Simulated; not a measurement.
Consider the substitution at a C–C bond: `O=CCC(F)(F)F` + `CBO` → `CBOC=O` + `CC(F)(F)F`.

Calculated with an electronic-structure code (gas phase, PBE0-D4/def2-TZVP geometries, no zero-point term in ΔE). CBS: MP2 limit from def2 TZ/QZ plus the TZ coupled-cluster correction, frozen cores. DFT in def2-TZVPP. Each species was taken in one conformer, which may not be the lowest.

CCSD(T)/CBS gives -6.6 kcal/mol.

Another level gave -10.0 kcal/mol. Which?
A. HF/def2-TZVPP
B. r2SCANh-D4/def2-TZVPP
C. PBE-D4/def2-TZVPP
D. RPA@PBE/def2-TZVPP

A. HF/def2-TZVPP -10.0, PBE-D4 -7.6, r2SCANh-D4 -8.6, RPA@PBE/def2-TZVPP -6.4 kcal/mol.

Largest T1 diagnostic among the species: 0.015.

In def2-TZVPP, CCSD(T) changes the Hartree–Fock value by +3.1 kcal/mol (the triples alone add −0.0 kcal/mol) and MP2 changes it by +3.1 kcal/mol. Leaving LDA and LC-ωPBE aside and taking each functional with its dispersion term where it has one, the values, not all of them listed here, spread over 1.4 kcal/mol, from r2SCAN-D4 to ωB97M-V.

CCSD(T)/CBS has its own doubt, a few kJ/mol and more with outer-core shells, so smaller differences from it don't rank the levels.

Wall-clock times of runs on species here (8 to 10 atoms): PBE-D4/def2-TZVPP single point (4 runs), 1.3 to 2.2 s each; PBE0-D4/def2-TZVP vibrational analysis (4 runs), 39 s to 2.5 min each. They ran on 2 to 4 threads of Arm Neoverse V2 or Intel Xeon Platinum 8488C (where recorded). Some hosts were shared, and the program was a development build.
